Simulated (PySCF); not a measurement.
A species of formula C6H12Si has this rotational fingerprint, computed with PBE0/def2-SVPD in PySCF (dipole) on a GFN2-xTB geometry, gas phase:

| Quantity | Value |
| --- | --- |
| Rotational constants | A = 3069, B = 1621, C = 1599 MHz |
| Dipole components | \|μa\| = 0.58 D, \|μb\| = 0.00 D, \|μc\| = 0.00 D |
| Inertial defect | -160.29 u·Å² |
| κ | -0.97 |

Question: Which candidate fits, each taken in the one conformer that was computed?
A. `[CH3:1][CH2:2][CH2:3][C:4]#[C:5][CH2:6][SiH3:7]` with C1–C2–C3–C4 64°
B. `C[Si]1(C)CC=CC1`
C. `[CH2:1]1[CH2:2][CH:3]1[CH:4]1[CH2:5][SiH2:6][CH2:7]1` with C2–C3–C4–C5 88°, C1–C2–C3–C4 110°, C3–C4–C5–Si6 133°, C4–C5–Si6–C7 -9°, C5–Si6–C7–C4 9°
D. `C=C1CC[Si]1(C)C`
E. `CC1=CC[Si]1(C)C`
F. `[CH3:1][CH2:2][C@@H:3]1[CH:4]=[C:5]([SiH3:6])[CH2:7]1` with C1–C2–C3–C4 173°

Answer: B. It is C[Si]1(C)CC=CC1, a near-prolate asymmetric top, point group C2v. The candidates at the same level (rigid rotor, commonest isotopes):

```csv
SMILES,A (MHz),B (MHz),C (MHz),μa (D),μb (D),μc (D),Δ (u·Å²),point group,rotor
CC[C@@H]1C=C([SiH3])C1,6942,929.1,880.3,0.87,0.13,0.13,-42.59,C1,near-prolate asymmetric top
C[Si]1(C)CC=CC1,3069,1621,1599,0.58,0.00,0.00,-160.29,C2v,near-prolate asymmetric top
CC1=CC[Si]1(C)C,2610,1643,1519,0.50,0.47,0.00,-168.65,Cs,asymmetric top
C=C1CC[Si]1(C)C,2620,1676,1552,0.65,0.03,0.01,-168.72,–,asymmetric top
CCCC#CC[SiH3],3703,926.9,777.3,0.14,0.20,0.07,-31.56,C1,asymmetric top
C1CC1C1C[SiH2]C1,6021,1182,1060,0.33,0.00,0.02,-34.66,Cs,near-prolate asymmetric top
```

`CC[C@@H]1C=C([SiH3])C1` has A 126 % too high; `CC1=CC[Si]1(C)C` has A 15 % too low; `C1CC1C1C[SiH2]C1` has A 96 % too high; `CCCC#CC[SiH3]` has C 51 % too low; `C=C1CC[Si]1(C)C` has A 15 % too low. In the right answer the symmetry axis of this C2v structure is a, so μb and μc vanish by symmetry. No structure here is proved a minimum.

Time and hardware: 6 timed runs behind this (TDDFT PBE0/def2-SVPD; inputs of 19 atoms) took 40 s to 2.5 min of wall time each (median 1.7 min), on one thread of various Arm Neoverse and Intel Xeon processors. The hosts were shared, so the times are rough.
